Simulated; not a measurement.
The numbers below are computed, except where a source is named.
Species: the potassium ion K15+. Configuration: 1s1.5 2s2 3d0.5 (fractional occupations, a model configuration). Level of theory: non-relativistic Kohn-Sham, LDA (Slater exchange, Perdew-Wang correlation), spin-polarised, spherical densities, point nucleus; open shells are filled with parallel spins first (a radial shooting solver on a logarithmic mesh with Libxc functionals).

Normalised radial functions P(r) = r R(r), r in bohr:

```
   r/bohr * 2s up (the largest magnitude, 1.83, reaches the edge; | marks zero)
 0.008505                             |     *
  0.01171                             |      *
  0.01613                             |        *
  0.02221                             |          *
  0.03059                             |            *
  0.04179                             |             *
  0.05755                             |           *
  0.07925                             |       *
   0.1091                             *
   0.1503                  *          |
    0.207       *                     |
    0.285  *                          |
   0.3894      *                      |
   0.5363                *            |
   0.7385                        *    |
    1.017                            *|
    1.401                             *
    1.929                             *
```

2s up: eigenvalue -958.07 eV, 1 radial node at r = 0.108 bohr, <r> = 0.338 bohr, 90 % of the charge inside 0.516 bohr.

Time and hardware: the run behind this took 0.06 s on one thread (processor not recorded).
